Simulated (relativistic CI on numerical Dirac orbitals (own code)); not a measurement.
**Sensitivity of the levels of Bh XXII to α and to the nuclear radius**

Method of calculation: Dirac-Coulomb-Breit CI, KLI orbitals optimised for each configuration, derivatives by finite differences, unscaled Slater integrals, QED left out (own radial code, finite nucleus).

Configurations in the expansion (outside the closed core [Xe] 4f14 5d10 6s2): 5f6, 5f5 7s, 5f4 7s2. The list is cut by size and lacks configurations that can hold low levels.

With x = (α/α₀)² − 1 an excitation energy changes as ω = ω₀ + qx; K = 2q/ω₀ is the relative enhancement. Terms are leading LS components, so labels can repeat. The field-shift factor is F = δν/δ⟨r²⟩ for the transition from the lowest level.

Lowest level 5f6 5D_0.

```
    Level  ω₀ (cm⁻¹)  q (cm⁻¹)  F (GHz/fm²)
 5f6 5D_1    24730.0     33350         23.3
 5f6 7F_2    41285.6     48690         34.6
 5f6 7F_3    51554.6     53060         38.6
 5f6 5G_6    54467.5     33030         26.9
 5f6 7F_4    58717.1     54830         40.5
 5f6 7F_0    61550.1     62320         45.4
 5f6 7F_5    62271.9     52050         39.3
 5f6 7F_6    76280.0     64770         48.8
 5f6 3F_2    77333.3     46520         37.8
 5f6 7F_1    79660.2     70280         52.4
 5f6 3G_3    81971.9     52110         41.8
 5f6 7F_4    87545.1     56010         44.9
 5f6 7F_5    88669.1     61020         48.1
 5f6 5L_7    89369.5     61560         48.6
 5f6 5D_2    92688.8     69790         53.8
 5f6 3H_5    98256.9     56730         46.7
5f6 3M_10    99362.1     61160         49.8
 5f6 5D_3    99370.6     65960         52.4
 5f6 5L_8    99619.9     64990           52
 5f6 5H_4   100511.1     65150         52.1
 5f6 5L_6   101294.0     76620         59.1
 5f6 5G_2   102704.3     63300         51.2
 5f6 5L_9   105961.0     67730         54.5
```

At this charge energies of transitions that change n are usually good to better than 1 %, and those within a shell (Δn = 0) to a few per cent. Terms inside the open d or f shell come out 10 to 20 % too wide with unscaled integrals.

Problem. Which transition from the lowest level has the largest |K|?

Solution. 5f6 5D_1 at 24730.0 cm⁻¹, K = 2.7.
